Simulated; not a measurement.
All-electron atom: the seaborgium ion Sg5+ in [Rn] 5f14 6d1.

Calculated with a radial shooting solver on a logarithmic mesh with Libxc functionals: scalar-relativistic Kohn-Sham, PBE, spin-polarised, spherical densities, point nucleus; open shells are filled with parallel spins first (spin-orbit coupling, left out, can overturn this in heavy ions).

Energy parts (hartree):
part                        energy
total                  -40529.3924
kinetic                 51904.1942
electron-nucleus      -106291.4573
Hartree                 14471.4572
exchange-correlation     -613.5865

Orbitals (lengths in bohr, moments of r in powers of bohr; r(max) is where P^2 peaks):
[
 {"orbital": "1s up", "occ.": "1", "eigenvalue (hartree)": "-6122.080", "r(max)": "0.006025"},
 {"orbital": "1s down", "occ.": "1", "eigenvalue (hartree)": "-6122.080", "r(max)": "0.006025"},
 {"orbital": "2s up", "occ.": "1", "eigenvalue (hartree)": "-1215.190", "r(max)": "0.03796"},
 {"orbital": "2s down", "occ.": "1", "eigenvalue (hartree)": "-1215.189", "r(max)": "0.03796"},
 {"orbital": "2p up", "occ.": "3", "eigenvalue (hartree)": "-942.7374", "r(max)": "0.03433"},
 {"orbital": "2p down", "occ.": "3", "eigenvalue (hartree)": "-942.7364", "r(max)": "0.03433"},
 {"orbital": "3s up", "occ.": "1", "eigenvalue (hartree)": "-321.7040", "r(max)": "0.1090"},
 {"orbital": "3s down", "occ.": "1", "eigenvalue (hartree)": "-321.7037", "r(max)": "0.1090"},
 {"orbital": "3p up", "occ.": "3", "eigenvalue (hartree)": "-248.4859", "r(max)": "0.1161"},
 {"orbital": "3p down", "occ.": "3", "eigenvalue (hartree)": "-248.4856", "r(max)": "0.1161"},
 {"orbital": "3d up", "occ.": "5", "eigenvalue (hartree)": "-199.6855", "r(max)": "0.09578"},
 {"orbital": "3d down", "occ.": "5", "eigenvalue (hartree)": "-199.6848", "r(max)": "0.09578"},
 {"orbital": "4s up", "occ.": "1", "eigenvalue (hartree)": "-90.21631", "r(max)": "0.2417"},
 {"orbital": "4s down", "occ.": "1", "eigenvalue (hartree)": "-90.21544", "r(max)": "0.2417"},
 {"orbital": "4p up", "occ.": "3", "eigenvalue (hartree)": "-66.51605", "r(max)": "0.2667"},
 {"orbital": "4p down", "occ.": "3", "eigenvalue (hartree)": "-66.51528", "r(max)": "0.2667"},
 {"orbital": "4d up", "occ.": "5", "eigenvalue (hartree)": "-47.91760", "r(max)": "0.2692"},
 {"orbital": "4d down", "occ.": "5", "eigenvalue (hartree)": "-47.91666", "r(max)": "0.2692"},
 {"orbital": "4f up", "occ.": "7", "eigenvalue (hartree)": "-29.85936", "r(max)": "0.2283"},
 {"orbital": "4f down", "occ.": "7", "eigenvalue (hartree)": "-29.85849", "r(max)": "0.2283"},
 {"orbital": "5s up", "occ.": "1", "eigenvalue (hartree)": "-23.40994", "r(max)": "0.4863"},
 {"orbital": "5s down", "occ.": "1", "eigenvalue (hartree)": "-23.40776", "r(max)": "0.4863"},
 {"orbital": "5p up", "occ.": "3", "eigenvalue (hartree)": "-15.68446", "r(max)": "0.5517"},
 {"orbital": "5p down", "occ.": "3", "eigenvalue (hartree)": "-15.68267", "r(max)": "0.5517"},
 {"orbital": "5d up", "occ.": "5", "eigenvalue (hartree)": "-9.11615", "r(max)": "0.6104"},
 {"orbital": "5d down", "occ.": "5", "eigenvalue (hartree)": "-9.11438", "r(max)": "0.6104"},
 {"orbital": "5f up", "occ.": "7", "eigenvalue (hartree)": "-3.10132", "r(max)": "0.7029"},
 {"orbital": "5f down", "occ.": "7", "eigenvalue (hartree)": "-3.09522", "r(max)": "0.7027"},
 {"orbital": "6s up", "occ.": "1", "eigenvalue (hartree)": "-5.36191", "r(max)": "0.9943"},
 {"orbital": "6s down", "occ.": "1", "eigenvalue (hartree)": "-5.34937", "r(max)": "0.9933"},
 {"orbital": "6p up", "occ.": "3", "eigenvalue (hartree)": "-3.45114", "r(max)": "1.210"},
 {"orbital": "6p down", "occ.": "3", "eigenvalue (hartree)": "-3.42666", "r(max)": "1.207"},
 {"orbital": "6d up", "occ.": "1", "eigenvalue (hartree)": "-1.92665", "r(max)": "1.583"},
 {"orbital": "6d down", "occ.": "0", "eigenvalue (hartree)": "-1.89299", "r(max)": "1.578"}
]

The highest occupied level is 6d up at -52.427 eV. Spin moment in Bohr magnetons: 1. The density falls to 0.001 e/bohr^3 at r = 3.09 bohr. For comparison, the ionisation energy in NIST's Atomic Spectra Database is 59.3 eV (semi-empirical). In exact Kohn-Sham theory the highest level is minus the ionisation energy, but local and semilocal functionals leave it too shallow, through self-interaction and a potential that decays too fast; potentials with the right tail come closer.

Time and hardware: the calculation behind this took 0.39 s of wall time on one thread (processor not recorded).
